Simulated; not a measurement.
Consider the formal exchange of groups at a B–C bond: `CBC(C)Cl` + `C=CS[SiH2]C` → `CBS[SiH2]C` + `C=CC(C)Cl`.

Gas-phase electronic energies from the program, PBE0-D4/def2-TZVP geometries. CCSD(T)/CBS is the MP2 limit (def2-TZVPP, def2-QZVPP) plus CCSD(T) − MP2 in def2-TZVPP, frozen cores. DFT in def2-TZVPP. One conformer a species, not always the lowest. Close contacts that the SMILES don't draw, and that count in the energies: Cl···B 2.30 Å in `CBC(C)Cl`.

CCSD(T)/CBS gives -104.6 kJ/mol.

Q: Another level gave -106.2 kJ/mol. Which?
A. HF/def2-TZVPP
B. PBE/def2-TZVPP
C. SCS-MP2/def2-TZVPP
D. ωB97M-V/def2-TZVPP

A: C. SCS-MP2/def2-TZVPP -106.2, ωB97M-V -100.8, PBE -94.9, HF/def2-TZVPP -114.9 kJ/mol.

Largest T1 diagnostic among the species: 0.012.

In def2-TZVPP, CCSD(T) changes the Hartree–Fock value by +10.0 kJ/mol (the triples alone add +2.0 kJ/mol) and MP2 changes it by +9.1 kJ/mol. From PBE to PBE0 (25 % exact exchange), in def2-TZVPP and without D4, ΔE moves by −5.0 kJ/mol.

CCSD(T)/CBS has its own doubt, a few kJ/mol and more with outer-core shells, so smaller differences from it don't rank the levels.

Wall-clock times of runs on species here (12 to 14 atoms): PBE0-D4/def2-TZVPP single point (4 runs), 3.2 to 5.5 s each; CCSD(T)/def2-TZVPP single point (4 runs), 3.1 to 12 min each. They ran on 4 threads of various Arm Neoverse processors. The hosts were shared with other jobs. The program was a development build.
